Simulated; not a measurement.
# Ligand exchange: CBr2Cl2 + Sn(CH3)Cl → CBrCl3 + Sn(CH3)Br

Species: CBr2Cl2 (dibromodichloromethane) `ClC(Cl)(Br)Br`, singlet; Sn(CH3)Cl, singlet; CBrCl3 (bromotrichloromethane) `ClC(Cl)(Cl)Br`, singlet; Sn(CH3)Br, singlet. The partners trade Br for Cl: C–Br and Sn–Cl bonds give way to C–Cl and Sn–Br.

Shapes, held fixed at every level: PBE0-D4/def2-TZVP. Programs: an electronic-structure code. The zero-point and thermal change to 298 K, harmonic and unscaled (PBE0-D4/def2-TZVP), is +0.6 kJ/mol.

```csv
level,kind,ΔH(298 K) (kJ/mol),less CCSD(T)/def2-TZVPP
HF/def2-SVP,Hartree–Fock,-16.9,-8.8
SPW92/def2-TZVPP,LDA,-14.5,-6.4
r2SCAN-D4/def2-TZVPP,meta-GGA,-12.3,-4.2
PBE0-D4/def2-TZVPP,global hybrid,-13.4,-5.3
CCSD(T)/def2-SVP,coupled cluster or CI,-19.5,-11.4
CCSD/def2-SVP,coupled cluster or CI,-20.4,-12.3
CCSD/def2-TZVPP,coupled cluster or CI,-8.9,-0.8
CCSD(T)/def2-TZVPP,coupled cluster or CI,-8.1,0.0
```

The highest level, CCSD(T)/def2-TZVPP, gives ΔH(298 K) = -8.1 kJ/mol; the levels span -20.4 to -8.1. The column of differences is taken from that level and isn't an error. No measured value is set beside it here. For atoms past krypton def2 sets carry core potentials with scalar relativity. Relativity is left out for Br. Outer-core shells of Br, Sn are correlated, in sets that cover them unevenly.

Cost: 24 timed runs behind this (inputs of 5 to 6 atoms) took 0.6 to 65 s of wall time each (median 3.7 s), on 2 to 4 threads of Arm Neoverse V1 or Arm Neoverse V2 (where recorded). Some hosts were shared, and the program was a development build.
